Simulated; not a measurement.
Zn(CCH)2 (C₄H₂Zn), relaxed as a singlet with RKS r2SCAN-D4/def2-SVP, starting from the GFN2-xTB geometry. Force threshold 0.02 eV/Å.

Start:

Cartesian coordinates in Å:
```
Zn -0.0115 -0.0094 0.0086
C -0.2154 -1.1465 -1.5210
C -0.3403 -1.8564 -2.4832
H -0.4502 -2.4797 -3.3264
C 0.2043 1.1374 1.5292
C 0.3453 1.8593 2.4804
H 0.4678 2.4953 3.3124
```

Question: Estimate the energy that the relaxation releases and the steps that it takes.

Answer: 2.8 kcal/mol, in 3 steps; 7 s on 4 threads of Arm Neoverse V2 on a shared host. No frequencies were taken in this run, so the end may be a saddle point.

Question: Does the start keep its bonding and symmetry?

Answer: By distances, no bond broke or formed. The bond that changes most is Zn1–C2, from 1.92 to 1.86 Å (atoms count from 1). Point group D∞h at the start, D∞h at the end, both within 0.05 Å; within 0.015 Å the end is C∞v.

Question: Predict the relaxed structure.

Answer: 
```xyz
7

Zn   -0.005   -0.004    0.003
C    -0.207   -1.111   -1.477
C    -0.338   -1.836   -2.454
H    -0.453   -2.476   -3.313
C     0.201    1.106    1.482
C     0.340    1.838    2.453
H     0.462    2.483    3.306
```
Bond lengths: 2 × C–Zn 1.86 Å; 2 × C–C 1.22 Å; 2 × C–H 1.08 Å.
